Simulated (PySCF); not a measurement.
Ga(H)2(Cl)(NH3) (ClGaH5N), SMILES N.[Cl][GaH2] (of its parts, which are bonded in the computed structure), neutral, multiplicity 1. Atoms are numbered in the order given.

```xyz
8

Ga     0.5871    -0.3784     0.0000
H      1.1777    -0.7787     1.3977
H      1.1777    -0.7787    -1.3977
Cl    -0.3888     1.6149     0.0000
N     -1.2934    -1.3798     0.0000
H     -1.4652    -1.9506    -0.8273
H     -1.4652    -1.9506     0.8273
H     -1.9617    -0.6053     0.0000
```

Coordinates come from a PBE0-D3(BJ)/def2-SVP optimisation.

Computed with PBE0/def2-TZVPD (PySCF).

Mulliken values depend strongly on the basis, most of all with diffuse functions as here. Atomic charges (e):

```json
[
 {"atom": "Ga1", "Mulliken": "0.50", "IAO": "0.47", "meta-Löwdin": "0.30"},
 {"atom": "H2", "Mulliken": "-0.16", "IAO": "-0.16", "meta-Löwdin": "-0.10"},
 {"atom": "H3", "Mulliken": "-0.16", "IAO": "-0.16", "meta-Löwdin": "-0.10"},
 {"atom": "Cl4", "Mulliken": "-0.47", "IAO": "-0.43", "meta-Löwdin": "-0.41"},
 {"atom": "N5", "Mulliken": "-0.61", "IAO": "-0.62", "meta-Löwdin": "-0.49"},
 {"atom": "H6", "Mulliken": "0.29", "IAO": "0.30", "meta-Löwdin": "0.26"},
 {"atom": "H7", "Mulliken": "0.29", "IAO": "0.30", "meta-Löwdin": "0.26"},
 {"atom": "H8", "Mulliken": "0.30", "IAO": "0.31", "meta-Löwdin": "0.27"}
]
```
